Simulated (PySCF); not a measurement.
**Dy(III) with different ligands**

Computed with PySCF 2.14.0, PBE0, def2-SVP on the ligands, density fitting, scalar-relativistic core potentials, no spin-orbit coupling, vacuum. The metal has lcecp-1-SVP with ECP55. Each complex is relaxed within the symmetry of a template of the same shape. Distances are means of the shortest metal–ligand contacts, charges and spins Mulliken's. lcecp potentials hold a fixed number of 4f electrons in the core, out of states, spins and gaps. Ligands: ox oxalate.

| complex | point group | M–first ligand (Å) | charge on M (e) | strongest infrared band, degenerate modes summed (cm⁻¹) | unstable modes (below −25 cm⁻¹) |
| --- | --- | --- | --- | --- | --- |
| [Dy(CO3)]+ | C2v | 2.005 | 1.47 | 2019 | 0 |
| [Dy(S2)]+ | C2v | 2.413 | 1.16 | 486 | 0 |

**Question.** What does the calculation give for [Dy(ox)]+?

**Answer.** point group: C2v, M–first ligand (Å): 1.992, charge on M (e): 1.52, strongest infrared band, degenerate modes summed (cm⁻¹): 1985, unstable modes (below −25 cm⁻¹): 0.
```xyz
7

Dy    0.0000    0.0000   -0.7259
O     1.2495    0.0000    0.8249
O    -1.2495    0.0000    0.8249
C     0.7850    0.0000    2.1188
C    -0.7850    0.0000    2.1188
O     1.4509    0.0000    3.0880
O    -1.4509    0.0000    3.0880
```

One start shape was tried for each, so a minimum needn't be the lowest isomer.

Cost: 9 timed runs behind this (inputs of 3 to 7 atoms) needed 4.4 to 76 s of wall time each (median 18 s), on 2 threads of Arm Neoverse V1 or Arm Neoverse V2. The hosts were shared, so the times are rough.
